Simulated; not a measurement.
Isolated molecules relaxed with PBE0-D4/def2-TZVP; ΔE leaves out vibrations. CCSD(T)/CBS adds triple-zeta CCSD(T) − MP2 to the extrapolated MP2 energy (def2 sets, frozen cores). This one scheme is used for every species. Functionals use def2-TZVPP. B3LYP here is the variant with VWN-RPA as its local correlation; programs differ in this. Each species was taken in one conformer, which may not be the lowest.

Consider the ligand exchange at the Si–O bond: `CC(=O)O[Si](F)(Cl)Cl` + H–F → `F[Si](F)(Cl)Cl` + `CC(=O)O`.

**Question.** Is it downhill or uphill in electronic energy at CCSD(T)/CBS, and by how much? (An estimate is asked.)

**Answer.** Computed: Downhill: ΔE = -53.0 kJ/mol.

**Question.** What do these levels give: BLYP-D4, B3LYP-D4, BHLYP-D4, PBE0, r2SCANh, MP2/def2-TZVPP? (Estimate.)

**Answer.** The program gave: BLYP-D4 -55.6, B3LYP-D4 -56.0, BHLYP-D4 -56.2, PBE0 -64.9, r2SCANh -64.3, MP2/def2-TZVPP -51.9 kJ/mol.

Largest T1 diagnostic among the species: 0.015.

From BLYP to BHLYP (50 % exact exchange), in def2-TZVPP and without D4, ΔE moves by +5.0 kJ/mol. In def2-TZVPP, CCSD(T) changes the Hartree–Fock value by +15.2 kJ/mol (the triples alone add +2.6 kJ/mol) and MP2 changes it by +17.5 kJ/mol. Leaving LDA and LC-ωPBE aside and taking each functional with its dispersion term where it has one, the values, not all of them listed here, spread over 11.9 kJ/mol, from B97M-V to revPBE-D4. LDA lies +6.1 kJ/mol from PBE without D4.

Wall times of runs on species here (2 to 11 atoms): revPBE-D4/def2-TZVPP single point (4 runs), 0.15 to 6.5 s each on 2 threads, plus one NVIDIA H100 GPU for one of the runs; PBE0-D4/def2-TZVP vibrational analysis (4 runs), 1.2 s to 2.8 min each on 2 threads, plus one NVIDIA H100 GPU for 2 of the runs. The processor was AMD EPYC 7R13 (where recorded). Some hosts and some GPUs were shared, so the times are rough. The program was a development build.
